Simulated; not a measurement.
The numbers below are computed, except where a source is named.
Coulomb parameter of the 5f shell of neutral californium in the model configuration [Rn] 5f9 6d1 7s2, as a second difference U = [E(n + 0.25) + E(n - 0.25) - 2 E(n)] / (0.25)^2 with all orbitals relaxed. "Bare": the charge of the atom changes with n. "Screened": the 6d shell takes up the change at fixed total charge, which measures U(5f,5f) + U(6d,6d) - 2 U(5f,6d). Code: a radial shooting solver on a logarithmic mesh with Libxc functionals. Model: Dirac Kohn-Sham, PBE, spin-unpolarised, spherical densities, finite nucleus; open shells are shared between the two j in proportion to 2j + 1; Fermi nuclear charge, rms radius 5.84 fm (estimated from 0.836 A^(1/3) + 0.57 fm).

| case | configuration | E - E(n) (eV) |
|---|---|---|
| start | [Rn] 5f9 6d1 7s2 | 0.000 |
| bare +0.25 | [Rn] 5f9.25 6d1 7s2 | -1.713 |
| bare -0.25 | [Rn] 5f8.75 6d1 7s2 | 2.378 |
| screened +0.25 | [Rn] 5f9.25 6d0.75 7s2 | -1.472 |
| screened -0.25 | [Rn] 5f8.75 6d1.25 7s2 | 1.670 |

U(bare) = 10.651 eV, U(screened by 6d) = 3.164 eV, against the Slater integral F0(5f,5f) = 21.350 eV with frozen orbitals. The step up makes a negative ion, whose loosely bound charge lowers the bare value.

Timing: 5 timed runs behind this needed 0.29 to 0.34 s of wall time each (median 0.29 s), on one thread of Arm Neoverse N1. The hosts were shared with other jobs.
